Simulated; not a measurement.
# Nudged elastic band run: FGaH₄O₂Se

The input (input.yaml):

```yaml
crystal:
  periodic: [false, false, false]
  atoms:
    - { symbol: Ga, position_ang: [-0.173036, -0.343768, -0.654557] }
    - { symbol: F, position_ang: [1.394155, -1.096622, -0.856363] }
    - { symbol: O, position_ang: [-0.645637, 0.870279, -1.853582] }
    - { symbol: O, position_ang: [-1.403834, -1.228258, 0.260463] }
    - { symbol: H, position_ang: [2.102897, 0.472183, 1.518063] }
    - { symbol: Se, position_ang: [0.805177, 1.127356, 1.563691] }
    - { symbol: H, position_ang: [-0.016061, 1.137525, -2.503577] }
    - { symbol: H, position_ang: [-2.308581, -1.113175, 0.016946] }
    - { symbol: H, position_ang: [0.24502, 0.174481, 2.508919] }
basis:
  gaussian: { orbitals: def2-SVP }
hamiltonian:
  xc: hf
neb:
  order_check: false
  images: 8
  f_tol: 0.03
  max_iterations: 60
  climbing: false
  final_atoms:
    - { symbol: Ga, position_ang: [-0.39815052, 0.17955921, -0.17241286] }
    - { symbol: F, position_ang: [1.60795082, -1.02560871, -0.34393624] }
    - { symbol: O, position_ang: [-0.48366316, 0.68594059, -1.86452189] }
    - { symbol: O, position_ang: [-1.41477799, -1.1612888, 0.36509992] }
    - { symbol: H, position_ang: [2.1077889, -0.74553473, 0.36350215] }
    - { symbol: Se, position_ang: [0.57933158, 1.50710284, 1.51740025] }
    - { symbol: H, position_ang: [-0.06865254, 1.47570014, -2.1689001] }
    - { symbol: H, position_ang: [-1.88820953, -1.65696901, -0.28427135] }
    - { symbol: H, position_ang: [-0.04151756, 0.74109946, 2.5880431] }
  initial_path:
    images:
      - { positions_ang: [[-0.173036, -0.343768, -0.654557], [1.394155, -1.096622, -0.856363], [-0.645637, 0.870279, -1.853582], [-1.403834, -1.228258, 0.260463], [2.102897, 0.472183, 1.518063], [0.805177, 1.127356, 1.563691], [-0.016061, 1.137525, -2.503577], [-2.308581, -1.113175, 0.016946], [0.24502, 0.174481, 2.508919]] }
      - { positions_ang: [[-0.21377691, -0.25940811, -0.60913737], [1.42965837, -1.0507866, -0.72970917], [-0.6377996, 0.83703629, -1.8916336], [-1.40599208, -1.19728131, 0.28056538], [2.0209613, 0.31863176, 1.3343255], [0.83565724, 1.16271776, 1.59956737], [-0.0088755, 1.17550372, -2.48972994], [-2.26678222, -1.19998022, -0.01823716], [0.24704939, 0.21356772, 2.52399198]] }
      - { positions_ang: [[-0.25451781, -0.17504822, -0.56371773], [1.46516174, -1.00495121, -0.60305534], [-0.62996219, 0.80379357, -1.9296852], [-1.40815016, -1.16630462, 0.30066777], [1.93902559, 0.16508052, 1.15058799], [0.86613749, 1.19807951, 1.63544375], [-0.00169001, 1.21348244, -2.47588288], [-2.22498343, -1.28678544, -0.05342032], [0.24907879, 0.25265444, 2.53906496]] }
      - { positions_ang: [[-0.29525872, -0.09068833, -0.5182981], [1.5006651, -0.95911581, -0.47640151], [-0.62212479, 0.77055086, -1.9677368], [-1.41030824, -1.13532793, 0.32077015], [1.85708989, 0.01152927, 0.96685049], [0.89661773, 1.23344127, 1.67132012], [0.00549549, 1.25146117, -2.46203582], [-2.18318465, -1.37359066, -0.08860348], [0.25110818, 0.29174116, 2.55413794]] }
      - { positions_ang: [[-0.33599962, -0.00632844, -0.47287846], [1.53616847, -0.91328041, -0.34974768], [-0.61428738, 0.73730814, -2.0057884], [-1.41246632, -1.10435124, 0.34087254], [1.77515419, -0.14202197, 0.78311298], [0.92709798, 1.26880303, 1.7071965], [0.01268099, 1.28943989, -2.44818876], [-2.14138587, -1.46039588, -0.12378663], [0.25313757, 0.33082788, 2.56921092]] }
      - { positions_ang: [[-0.36101235, 0.05181903, -0.41930689], [1.55992356, -0.90539005, -0.29281138], [-0.59629029, 0.7168261, -2.00700394], [-1.41368232, -1.09691021, 0.35249886], [1.77569773, -0.27732394, 0.65482844], [0.90200404, 1.31099712, 1.70205308], [0.00683748, 1.3270149, -2.41100244], [-2.09467793, -1.52081744, -0.15725523], [0.22130007, 0.39378549, 2.57800249]] }
      - { positions_ang: [[-0.37029689, 0.08375408, -0.35758338], [1.57193038, -0.93544471, -0.30559259], [-0.56813351, 0.70910472, -1.97138343], [-1.41395624, -1.11300486, 0.35564912], [1.85872052, -0.39437664, 0.58199687], [0.82133593, 1.36002355, 1.65588987], [-0.01203502, 1.36418621, -2.35047685], [-2.04306083, -1.55485533, -0.18900926], [0.15559566, 0.48061398, 2.58051264]] }
      - { positions_ang: [[-0.37958144, 0.11568912, -0.29585987], [1.58393719, -0.96549938, -0.31837381], [-0.53997672, 0.70138334, -1.93576291], [-1.41423015, -1.12909951, 0.35879939], [1.94174332, -0.51142934, 0.5091653], [0.74066781, 1.40904998, 1.60972667], [-0.03090753, 1.40135752, -2.28995127], [-1.99144373, -1.58889323, -0.22076329], [0.08989125, 0.56744247, 2.5830228]] }
      - { positions_ang: [[-0.38886598, 0.14762417, -0.23413637], [1.59594401, -0.99555404, -0.33115502], [-0.51181994, 0.69366197, -1.9001424], [-1.41450407, -1.14519415, 0.36194965], [2.02476611, -0.62848203, 0.43633372], [0.6599997, 1.45807641, 1.56356346], [-0.04978004, 1.43852883, -2.22942568], [-1.93982663, -1.62293112, -0.25251732], [0.02418684, 0.65427097, 2.58553295]] }
      - { positions_ang: [[-0.39815052, 0.17955921, -0.17241286], [1.60795082, -1.02560871, -0.34393624], [-0.48366316, 0.68594059, -1.86452189], [-1.41477799, -1.1612888, 0.36509992], [2.1077889, -0.74553473, 0.36350215], [0.57933158, 1.50710284, 1.51740025], [-0.06865254, 1.47570014, -2.1689001], [-1.88820953, -1.65696901, -0.28427135], [-0.04151756, 0.74109946, 2.5880431]] }
```

Command:

```bash
$ dft run input.yaml --threads 2 --pin off --max-ram 3072MiB --backend cpu --events-out ev --progress --plain --runs-dir out
```

Output, in part (warnings, iteration lines, the closing report on the highest movable image, with atoms numbered from 0):

```
NEB end point (image 0): max|allowed force component| = 1.863e-2 eV/Å (the criterion of neb.relax_end_points is 1.000e-2)
NEB end point (image 9): max|allowed force component| = 6.902e-3 eV/Å (the criterion of neb.relax_end_points is 1.000e-2)
NEB iter   1: max|band force component| = 3.721e0 eV/Å  barrier→ = 1.6599 eV  barrier← = 1.6339 eV  Δτ_max = 0.2000 Å  (361 SCF iters)
NEB iter   2: max|band force component| = 1.800e0 eV/Å  barrier→ = 1.0056 eV  barrier← = 0.9797 eV  Δτ_max = 0.2000 Å  (264 SCF iters)
NEB iter   3: max|band force component| = 1.287e0 eV/Å  barrier→ = 0.8208 eV  barrier← = 0.7948 eV  Δτ_max = 0.1492 Å  (262 SCF iters)
NEB iter   4: max|band force component| = 2.626e-1 eV/Å  barrier→ = 0.7959 eV  barrier← = 0.7699 eV  Δτ_max = 0.1278 Å  (266 SCF iters)
NEB iter   5: max|band force component| = 6.537e-1 eV/Å  barrier→ = 0.8196 eV  barrier← = 0.7936 eV  Δτ_max = 0.0649 Å  (274 SCF iters)
NEB iter   6: max|band force component| = 1.664e-1 eV/Å  barrier→ = 0.7939 eV  barrier← = 0.7679 eV  Δτ_max = 0.0416 Å  (274 SCF iters)
NEB iter   7: max|band force component| = 1.146e-1 eV/Å  barrier→ = 0.7669 eV  barrier← = 0.7410 eV  Δτ_max = 0.0249 Å  (274 SCF iters)
NEB iter   8: max|band force component| = 1.054e-1 eV/Å  barrier→ = 0.7487 eV  barrier← = 0.7228 eV  Δτ_max = 0.0144 Å  (276 SCF iters)
NEB iter   9: max|band force component| = 6.054e-2 eV/Å  barrier→ = 0.7478 eV  barrier← = 0.7218 eV  Δτ_max = 0.0170 Å  (281 SCF iters)
NEB iter  10: max|band force component| = 4.315e-2 eV/Å  barrier→ = 0.7444 eV  barrier← = 0.7184 eV  Δτ_max = 0.0091 Å  (271 SCF iters)
NEB iter  11: max|band force component| = 2.391e-2 eV/Å  barrier→ = 0.7448 eV  barrier← = 0.7188 eV  Δτ_max = 0.0000 Å  (651 SCF iters)
Total energy: -124462.77888647 eV, -4573.9227601761 hartree
Atom 0 at    -0.272506    -0.104785    -0.392401 Å, force     0.234921    -0.448615    -0.371602 eV/Å
Atom 1 at     1.435319    -0.834279    -0.375518 Å, force    -0.389006    -0.296824    -0.567458 eV/Å
Atom 2 at    -0.571563     0.814065    -1.868679 Å, force    -0.057155     0.116760     0.019346 eV/Å
Atom 3 at    -1.469902    -1.172476     0.341222 Å, force    -0.046709     0.046944     0.047215 eV/Å
Atom 4 at     1.666817     0.062490     0.743402 Å, force    -0.027938     0.779445     0.930217 eV/Å
Atom 5 at     0.900905     1.190904     1.526253 Å, force     0.276523    -0.164709    -0.039900 eV/Å
Atom 6 at     0.147943     1.184237    -2.353642 Å, force    -0.008777    -0.028082    -0.020020 eV/Å
Atom 7 at    -2.205569    -1.453244    -0.179436 Å, force    -0.016573     0.017491     0.023400 eV/Å
Atom 8 at     0.368656     0.313088     2.558803 Å, force     0.034714    -0.022410    -0.021198 eV/Å
Dipole moment:     0.097019     0.297435     0.231030 e Å
```

The run converged. No image climbed, so the highest image needn't sit at the top of the path. The orbitals stay closed-shell, which can raise the energy where a bond breaks towards radicals; this wasn't checked here.

Final band (atoms are numbered from 1 in the order of the input):

```json
{"image": "0", "path coordinate (Å)": "0.00", "energy (kJ/mol)": "0.0", "H5–Se6 (Å)": "1.45", "F2–H5 (Å)": "2.93"}
{"image": "1", "path coordinate (Å)": "0.35", "energy (kJ/mol)": "1.7", "H5–Se6 (Å)": "1.45", "F2–H5 (Å)": "2.66"}
{"image": "2", "path coordinate (Å)": "0.70", "energy (kJ/mol)": "8.5", "H5–Se6 (Å)": "1.46", "F2–H5 (Å)": "2.29"}
{"image": "3", "path coordinate (Å)": "1.05", "energy (kJ/mol)": "27.0", "H5–Se6 (Å)": "1.47", "F2–H5 (Å)": "1.88"}
{"image": "4", "path coordinate (Å)": "1.40", "energy (kJ/mol)": "71.9", "H5–Se6 (Å)": "1.57", "F2–H5 (Å)": "1.45"}
{"image": "5", "path coordinate (Å)": "1.74", "energy (kJ/mol)": "64.0", "H5–Se6 (Å)": "1.89", "F2–H5 (Å)": "1.05"}
{"image": "6", "path coordinate (Å)": "2.09", "energy (kJ/mol)": "19.8", "H5–Se6 (Å)": "2.25", "F2–H5 (Å)": "0.93"}
{"image": "7", "path coordinate (Å)": "2.44", "energy (kJ/mol)": "7.1", "H5–Se6 (Å)": "2.58", "F2–H5 (Å)": "0.92"}
{"image": "8", "path coordinate (Å)": "2.79", "energy (kJ/mol)": "3.5", "H5–Se6 (Å)": "2.80", "F2–H5 (Å)": "0.91"}
{"image": "9", "path coordinate (Å)": "3.14", "energy (kJ/mol)": "2.5", "H5–Se6 (Å)": "2.96", "F2–H5 (Å)": "0.91"}
```

Run time: 3.6 min on 2 threads of Arm Neoverse V2, on a shared host, peak memory 0.36 GiB.
